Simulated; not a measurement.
Two isomers of CH9AsSi2: A = `[SiH3]C[AsH][SiH3]`, B = `C[SiH2][SiH2][AsH2]`.

Computed with an electronic-structure code on PBE0-D4/def2-TZVP structures; ΔE is electronic, products minus reactants. CCSD(T)/CBS is the MP2 limit (def2-TZVPP, def2-QZVPP) plus CCSD(T) − MP2 in def2-TZVPP, frozen cores. Functionals use def2-TZVPP. B3LYP here is the variant with VWN-RPA as its local correlation; programs differ in this. For As outer-core shells are correlated without core-valence functions, which leaves a few kJ/mol of doubt a bond. Scalar relativity is left out up to krypton. Each species was taken in one conformer, which may not be the lowest.

A:

Z-matrix (Å, degrees):
```
Si
C 1 1.872
H 1 1.489 2 110.8
H 1 1.487 2 110.0 3 120.4
H 1 1.487 2 109.8 3 -120.1
As 2 1.989 1 111.3 3 -175.9
H 2 1.093 1 109.6 3 -58.5
H 2 1.092 1 110.2 3 60.2
Si 6 2.362 2 96.2 1 -157.2
H 6 1.525 2 96.0 1 -64.4
H 9 1.489 6 111.8 2 45.9
H 9 1.487 6 108.2 2 -73.5
H 9 1.487 6 110.0 2 167.7
```

B:

```xyz
13

C     0.782    1.819    0.775
Si   -0.099    1.113   -0.722
Si   -1.079   -0.945   -0.200
As    0.620   -2.369    0.649
H     0.078    1.993    1.592
H     1.550    1.130    1.133
H     1.263    2.769    0.531
H     0.868    0.901   -1.837
H    -1.143    2.060   -1.208
H    -2.075   -0.772    0.895
H    -1.781   -1.535   -1.373
H    -0.227   -3.623    0.494
H     1.244   -2.543   -0.729
```

Question: Which is lower in electronic energy at CCSD(T)/CBS, and by how much? (Estimate.)

Answer: the program gave: B, by 8.7 kcal/mol.

Question: Give E(B) − E(A) in kcal/mol with CCSD/def2-TZVPP, B2PLYP, PBE0-D4, PBE-D4, r2SCAN-D4, CCSD(T)/def2-TZVPP, B3LYP-D4. (An estimate is asked.)

Answer: the program gave: CCSD/def2-TZVPP -8.2, B2PLYP -8.7, PBE0-D4 -11.7, PBE-D4 -12.1, r2SCAN-D4 -11.1, CCSD(T)/def2-TZVPP -8.2, B3LYP-D4 -9.6. None reverses the order clearly.

Largest T1 diagnostic: 0.012.

Wall-clock times of runs on species here (13 atoms): PBE-D4/def2-TZVPP single point (2 runs), 3.1 to 3.9 s each; PBE0-D4/def2-TZVPP single point (2 runs), 4.4 to 6 s each; r2SCAN-D4/def2-TZVPP single point (2 runs), 5.5 to 7 s each; MP2/def2-QZVPP single point (2 runs), 33 to 43 s each; PBE0-D4/def2-TZVP relaxation (2 runs), 24 to 89 s each; CCSD(T)/def2-TZVPP single point (2 runs), 5 to 6.6 min each. They ran on 4 threads of Arm Neoverse V1 or Arm Neoverse V2. The hosts were shared with other jobs. The program was a development build.
